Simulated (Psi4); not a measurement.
NO, charge +1, singlet (typed; the unrestricted solution is spin-contaminated), at a GFN2-xTB geometry (a state made from the parent by changing its charge), with bond 1-2 at 3.0 times its length; HF/6-31G* run with Psi4 1.11.

The Psi4 input:
```
memory 2 GB

molecule {
1 1
N     0.00000000    0.00000000   -2.66504483
O     0.00000000    0.00000000    0.49092931
}

set {
  basis 6-31g*
  reference uhf
  stability_analysis follow
  scf_type pk
}

energy('scf')
print_variables()
```

Output, abridged:

```
   => Loading Basis Set <=

    Name: 6-31G*
    Role: ORBITAL
    Keyword: BASIS

         ---------------------------------------------------------
                                   SCF
               by Justin Turney, Rob Parrish, Andy Simmonett
                          and Daniel G. A. Smith
                              UHF Reference
         ---------------------------------------------------------

  ==> Geometry <==

    Molecular point group: c2v
    Full point group: C_inf_v

    Geometry (in Angstrom), charge = 1, multiplicity = 1:

       Center              X                  Y                   Z               Mass
    ------------   -----------------  -----------------  -----------------  -----------------
         N            0.000000000000     0.000000000000    -1.682764052737    14.003074004430
         O            0.000000000000     0.000000000000     1.473210087263    15.994914619570

  Running in c2v symmetry.

  Rotational constants: A = ************  B =      0.22668  C =      0.22668 [cm^-1]
  Rotational constants: A = ************  B =   6795.74624  C =   6795.74624 [MHz]
  Nuclear repulsion =    9.389786634157909

  Charge       = 1
  Multiplicity = 1
  Electrons    = 14
  Nalpha       = 7
  Nbeta        = 7

  ==> Algorithm <==

  SCF Algorithm Type is PK.
  DIIS enabled.
  MOM disabled.
  Fractional occupation disabled.
  Guess Type is SAD.
  Energy threshold   = 1.00e-06
  Density threshold  = 1.00e-06
  Integral threshold = 1.00e-12

  ==> Primary Basis <==

  Basis Set: 6-31G*
    Blend: 6-31G*
    Number of shells: 12
    Number of basis functions: 30
    Number of Cartesian functions: 30
    Spherical Harmonics?: false
    Max angular momentum: 2

  ==> Integral Setup <==

  Using in-core PK algorithm.
   Calculation information:
      Number of atoms:                   2
      Number of AO shells:              12
      Number of primitives:             30
      Number of atomic orbitals:        30
      Number of basis functions:        30

      Integral cutoff                 1.00e-12
      Number of threads:                 1

  Performing in-core PK
  Using 216690 doubles for integral storage.
  We computed 2723 shell quartets total.
  Whereas there are 3081 unique shell quartets.

  ==> DiskJK: Disk-Based J/K Matrices <==

    J tasked:                  Yes
    K tasked:                  Yes
    wK tasked:                  No
    Schwarz Cutoff:          1E-12

  Minimum eigenvalue in the overlap matrix is 6.5033388434E-02.
  Reciprocal condition number of the overlap matrix is 1.9399726956E-02.
    Using symmetric orthogonalization.

  ==> Pre-Iterations <==

  SCF Guess: Superposition of Atomic Densities via on-the-fly atomic UHF (no occupation information).

   -------------------------
    Irrep   Nso     Nmo
   -------------------------
     A1        16      16
     A2         2       2
     B1         6       6
     B2         6       6
   -------------------------
    Total      30      30
   -------------------------

  ==> Iterations <==

                        Total Energy        Delta E     RMS |[F,P]|

   @UHF iter SAD:  -127.20693613283842   -1.27207e+02   0.00000e+00
   @UHF iter   1:  -125.83102464673726    1.37591e+00   6.16280e-02 ADIIS/DIIS
   @UHF iter   2:  -118.92682963163895    6.90420e+00   1.53117e-01 ADIIS
   @UHF iter   3:  -122.29936616069506   -3.37254e+00   1.15098e-01 ADIIS
   @UHF iter   4:  -127.80196587344660   -5.50260e+00   3.36368e-02 ADIIS/DIIS
   @UHF iter   5:  -126.54629105563841    1.25567e+00   1.03529e-01 ADIIS
   @UHF iter   6:  -127.10446166149725   -5.58171e-01   6.91984e-02 ADIIS/DIIS
   @UHF iter   7:  -127.95828654422577   -8.53825e-01   8.01285e-03 ADIIS/DIIS
   @UHF iter   8:  -127.79416978735352    1.64117e-01   4.21565e-02 ADIIS/DIIS
   @UHF iter   9:  -128.02380174201619   -2.29632e-01   9.59567e-03 ADIIS/DIIS
   @UHF iter  10:  -128.02013105542338    3.67069e-03   1.08279e-02 ADIIS/DIIS
   @UHF iter  11:  -127.88845300109411    1.31678e-01   2.32393e-02 ADIIS/DIIS
   @UHF iter  12:  -127.88886511949026   -4.12118e-04   1.92865e-02 ADIIS/DIIS
   @UHF iter  13:  -127.96285889671275   -7.39938e-02   7.51757e-03 ADIIS/DIIS
   @UHF iter  14:  -127.92697860170506    3.58803e-02   8.78817e-03 ADIIS/DIIS
   @UHF iter  15:  -127.91847004383837    8.50856e-03   5.70390e-03 ADIIS/DIIS
   @UHF iter  16:  -127.91604708650243    2.42296e-03   1.00613e-03 ADIIS/DIIS
   @UHF iter  17:  -127.91527058740142    7.76499e-04   5.51492e-04 ADIIS/DIIS
   @UHF iter  18:  -127.91526660539634    3.98201e-06   1.25083e-04 ADIIS/DIIS
   @UHF iter  19:  -127.91525329252681    1.33129e-05   1.76876e-05 DIIS
   @UHF iter  20:  -127.91525331580328   -2.32765e-08   5.05972e-06 DIIS
   @UHF iter  21:  -127.91525331700643   -1.20315e-09   1.66248e-07 DIIS
  Energy and wave function converged.

    Negative totally symmetric eigenvalue detected: -0.633563
    Wavefunction unstable!
    Lowest UHF->UHF stability eigenvalues:
      A1 -0.633563       A2 -0.544977       B1 -0.517486       B2 -0.517486

    Rotating orbitals by 0.5 * pi / 2 radians along unstable eigenvector.
    Running SCF again with the rotated orbitals.
   @UHF iter  22:  -128.58730877015554   -1.28587e+02   2.07518e-02 ADIIS/DIIS
   @UHF iter  23:  -128.70326780584060   -1.15959e-01   4.82465e-03 ADIIS/DIIS
   @UHF iter  24:  -128.72107333628560   -1.78055e-02   3.63765e-03 ADIIS/DIIS
   @UHF iter  25:  -128.72679261202859   -5.71928e-03   2.00370e-03 ADIIS/DIIS
   @UHF iter  26:  -128.73078295341085   -3.99034e-03   5.20948e-04 ADIIS/DIIS
   @UHF iter  27:  -128.73097021070362   -1.87257e-04   2.33868e-04 ADIIS/DIIS
   @UHF iter  28:  -128.73099911647270   -2.89058e-05   5.18674e-05 DIIS
   @UHF iter  29:  -128.73100065285294   -1.53638e-06   2.43558e-05 DIIS
   @UHF iter  30:  -128.73100084885198   -1.95999e-07   1.97360e-05 DIIS
   @UHF iter  31:  -128.73100099007192   -1.41220e-07   4.17649e-06 DIIS
   @UHF iter  32:  -128.73100099654926   -6.47734e-09   5.28252e-07 DIIS
    Wavefunction stable under totally symmetric rotations.
    Lowest totally symmetric eigenvalue: 0.177384
    Lowest UHF->UHF stability eigenvalues:
      A1 0.177384        B1 0.184991        B2 0.184991        A2 0.200833

    Stability analysis over.

  ==> Post-Iterations <==

   @Spin Contamination Metric:   3.001848027E+00
   @S^2 Expected:                0.000000000E+00
   @S^2 Observed:                3.001848027E+00
   @S   Expected:                0.000000000E+00
   @S   Observed:                0.000000000E+00

    Orbital Energies [Eh]
    ---------------------

    Alpha Occupied:

       1A1   -21.292926     2A1   -15.851966     3A1    -1.529036
       4A1    -1.330402     5A1    -0.738892     1B1    -0.738800
       1B2    -0.738800

    Alpha Virtual:

       6A1    -0.375306     2B2    -0.374116     2B1    -0.374116
       7A1     0.469925     8A1     0.627314     9A1     0.671734
       3B2     0.674223     3B1     0.674223     4B2     0.771278
       4B1     0.771278    10A1     0.880173    11A1     1.621286
       1A2     1.621286     5B2     1.621545     5B1     1.621545
      12A1     1.626104     6B1     1.734352     6B2     1.734352
      13A1     1.734530    14A1     1.737428     2A2     1.737428
      15A1     3.082701    16A1     3.395715

    Beta Occupied:

       1A1   -21.426798     2A1   -15.764215     3A1    -2.064224
       1B1    -1.325161     1B2    -1.325161     4A1    -1.324611
       5A1    -0.899029

    Beta Virtual:

       6A1    -0.020445     2B2    -0.005653     2B1    -0.005653
       7A1     0.423646     8A1     0.524221     3B1     0.546819
       3B2     0.546819     9A1     0.776361     4B1     0.892194
       4B2     0.892194    10A1     0.935883     1A2     1.422693
      11A1     1.422693     5B1     1.423568     5B2     1.423568
      12A1     1.430653    13A1     1.944649     6B2     1.945651
       6B1     1.945651    14A1     1.950381     2A2     1.950381
      15A1     2.956438    16A1     3.503457

    Final Occupation by Irrep:
             A1    A2    B1    B2
    DOCC [     5,    0,    1,    1 ]
    SOCC [     0,    0,    0,    0 ]
    NA   [     5,    0,    1,    1 ]
    NB   [     5,    0,    1,    1 ]

  @UHF Final Energy:  -128.73100099654926

   => Energetics <=

    Nuclear Repulsion Energy =              9.3897866341579093
    One-Electron Energy =                -189.8915632139975855
    Two-Electron Energy =                  51.7707755832904368
    Total Energy =                       -128.7310009965492554

  UHF NO Occupations:
  HONO-2 :    5 A1 1.0886644
  HONO-1 :    1 B1 1.0123543
  HONO-0 :    1 B2 1.0123543
  LUNO+0 :    2 B2 0.9876457
  LUNO+1 :    2 B1 0.9876457
  LUNO+2 :    6 A1 0.9113356
  LUNO+3 :    7 A1 0.0027478

Computation Completed

Properties will be evaluated at   0.000000,   0.000000,   0.000000 [a0]

Properties computed using the SCF density matrix

 Multipole Moments:

 ------------------------------------------------------------------------------------
     Multipole            Electronic (a.u.)      Nuclear  (a.u.)        Total (a.u.)
 ------------------------------------------------------------------------------------

 L = 1.  Multiply by 2.5417464519 to convert [e a0] to [Debye]
 Dipole X            :          0.0000000            0.0000000            0.0000000
 Dipole Y            :          0.0000000            0.0000000            0.0000000
 Dipole Z            :          2.5862754            0.0119664            2.5982418
 Magnitude           :                                                    2.5982418

 ------------------------------------------------------------------------------------

  Variable Map:
  ----------------------------------------------------------------------------
  "CURRENT ENERGY"           =>    -128.731000996549
  "CURRENT REFERENCE ENERGY" =>    -128.731000996549
  "DD SOLVATION ENERGY"      =>       0.000000000000
  "HF KINETIC ENERGY"        =>     128.239649596463
  "HF POTENTIAL ENERGY"      =>    -256.970650593012
  "HF TOTAL ENERGY"          =>    -128.731000996549
  "HF VIRIAL RATIO"          =>       2.003831509222
  "NUCLEAR REPULSION ENERGY" =>       9.389786634158
  "ONE-ELECTRON ENERGY"      =>    -189.891563213998
  "PCM POLARIZATION ENERGY"  =>       0.000000000000
  "PE ENERGY"                =>       0.000000000000
  "SCF ITERATION ENERGY"     =>    -128.731000996549
  "SCF ITERATIONS"           =>      32.000000000000
  "SCF TOTAL ENERGY"         =>    -128.731000996549
  "TWO-ELECTRON ENERGY"      =>      51.770775583290
```
